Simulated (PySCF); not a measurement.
Ga(H)(F)2(OH2) (F₂GaH₃O), SMILES O.[F][GaH][F] (of its parts, which are bonded in the computed structure), neutral, multiplicity 1.

Geometry optimised at B3LYP-D3(BJ)/def2-SVP.

Level of theory: TDDFT-PBE0/def2-SVPD in PySCF.

Vertical excitations. Isolated molecule, no solvent. State labels are in the subgroup Cs.

```json
[
 {"state": "S1", "symmetry": "A'", "energy (eV)": "8.15", "λ (nm)": "152", "f": "0.111", "main pairs": "HOMO→LUMO 94 %"},
 {"state": "S2", "symmetry": "A'", "energy (eV)": "8.45", "λ (nm)": "147", "f": "0.072", "main pairs": "HOMO→LUMO+1 79 %, HOMO−2→LUMO 15 %"},
 {"state": "S3", "symmetry": "A\"", "energy (eV)": "8.56", "λ (nm)": "145", "f": "0.012", "main pairs": "HOMO−1→LUMO 89 %"},
 {"state": "S4", "symmetry": "A'", "energy (eV)": "8.73", "λ (nm)": "142", "f": "0.185", "main pairs": "HOMO−2→LUMO 78 %, HOMO→LUMO+1 13 %"},
 {"state": "S5", "symmetry": "A\"", "energy (eV)": "8.74", "λ (nm)": "142", "f": "0.001", "main pairs": "HOMO−3→LUMO 84 %"},
 {"state": "S6", "symmetry": "A\"", "energy (eV)": "8.98", "λ (nm)": "138", "f": "0.000", "main pairs": "HOMO−1→LUMO+1 85 %"},
 {"state": "S7", "symmetry": "A'", "energy (eV)": "9.19", "λ (nm)": "135", "f": "0.002", "main pairs": "HOMO−2→LUMO+1 86 %"},
 {"state": "S8", "symmetry": "A\"", "energy (eV)": "9.24", "λ (nm)": "134", "f": "0.041", "main pairs": "HOMO−3→LUMO+1 56 %, HOMO→LUMO+2 35 %"},
 {"state": "S9", "symmetry": "A'", "energy (eV)": "9.37", "λ (nm)": "132", "f": "0.001", "main pairs": "HOMO−4→LUMO 74 %"},
 {"state": "S10", "symmetry": "A\"", "energy (eV)": "9.55", "λ (nm)": "130", "f": "0.124", "main pairs": "HOMO→LUMO+2 52 %, HOMO−3→LUMO+1 19 %"},
 {"state": "T1", "symmetry": "A'", "energy (eV)": "7.29", "λ (nm)": "170", "f": "0", "main pairs": "HOMO→LUMO 51 %, HOMO→LUMO+1 31 %, HOMO→LUMO+3 11 %"},
 {"state": "T2", "symmetry": "A'", "energy (eV)": "7.70", "λ (nm)": "161", "f": "0", "main pairs": "HOMO→LUMO+1 63 %, HOMO→LUMO 28 %"},
 {"state": "T3", "symmetry": "A'", "energy (eV)": "8.22", "λ (nm)": "151", "f": "0", "main pairs": "HOMO−2→LUMO 88 %"},
 {"state": "T4", "symmetry": "A\"", "energy (eV)": "8.30", "λ (nm)": "149", "f": "0", "main pairs": "HOMO−1→LUMO 68 %, HOMO−1→LUMO+1 19 %"}
]
```
Triplets are in the Tamm–Dancoff approximation, which puts them higher than full response would, so one can lie above its singlet here.
